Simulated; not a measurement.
Species: Pm4+. Configuration: [Xe] 4f3.

All-electron calculation, scalar-relativistic Kohn-Sham, r2SCAN, spin-polarised, spherical densities, finite nucleus; open shells are filled with parallel spins first (spin-orbit coupling, left out, can overturn this in heavy ions); meta-GGA in the generalised Kohn-Sham scheme; Fermi nuclear charge, rms radius 4.962 fm. Program: a radial shooting solver on a logarithmic mesh with Libxc functionals.

Energy parts (eV):
part                      energy
total                 -272609.57
kinetic                290765.49
electron-nucleus      -659918.07
Hartree                102732.46
exchange-correlation    -6189.45

Orbitals (lengths in bohr, moments of r in powers of bohr; <r^-3> diverges for s and p1/2; r(90%) holds 90 % of the orbital's charge):
orbital  occ.  eigenvalue (eV)      <r>  r(90%)      <r^4>  <r^-3>
1s up       1        -45139.93  0.02318  0.0419  1.419e-06       -
1s down     1        -45139.93  0.02318  0.0419  1.419e-06       -
2s down     1        -7403.563  0.09894   0.153  0.0002298       -
2s up       1        -7403.550  0.09894   0.153  0.0002298       -
2p down     3        -6613.702  0.08712   0.142  0.0001700    9577
2p up       3        -6613.697  0.08712   0.142  0.0001700    9577
3s up       1        -1665.333   0.2602   0.382   0.009050       -
3s down     1        -1663.984   0.2600   0.381   0.009029       -
3p up       3        -1415.985   0.2586   0.387   0.009486    1971
3p down     3        -1414.632   0.2584   0.387   0.009459    1974
3d up       5        -1074.139   0.2364   0.369   0.007743   267.1
3d down     5        -1073.075   0.2362   0.368   0.007710   267.5
4s up       1        -377.9562   0.5910   0.847     0.2245       -
4s down     1        -374.4478   0.5909   0.847     0.2245       -
4p up       3        -295.2931   0.6243   0.906     0.2918   433.1
4p down     3        -291.7489   0.6243   0.906     0.2922   432.9
4d up       5        -177.9851   0.6800    1.02     0.4621   49.39
4d down     5        -174.4013   0.6806    1.02     0.4664   49.32
5s up       1         -87.0274    1.369    1.95      6.303       -
5s down     1         -85.3279    1.385    1.98      6.607       -
5p up       3         -65.0104    1.540    2.21      10.32   71.35
5p down     3         -63.7561    1.559    2.24      10.83   68.30
4f up       3         -51.8245   0.8655    1.44      1.938   6.782
4f down     0         -48.4900   0.8821    1.48      2.178   6.653

The highest occupied level is 4f up at -51.824 eV. The spin density at the nucleus is 2.380 e/bohr^3 (1s 0.008, 2s -0.148, 3s -7.181, 4s 0.229, 5s 9.472). The electron density at the nucleus is 5.136e+05 e/bohr^3 (large components only).

The run behind this took 0.18 s of wall time on one thread (processor not recorded).
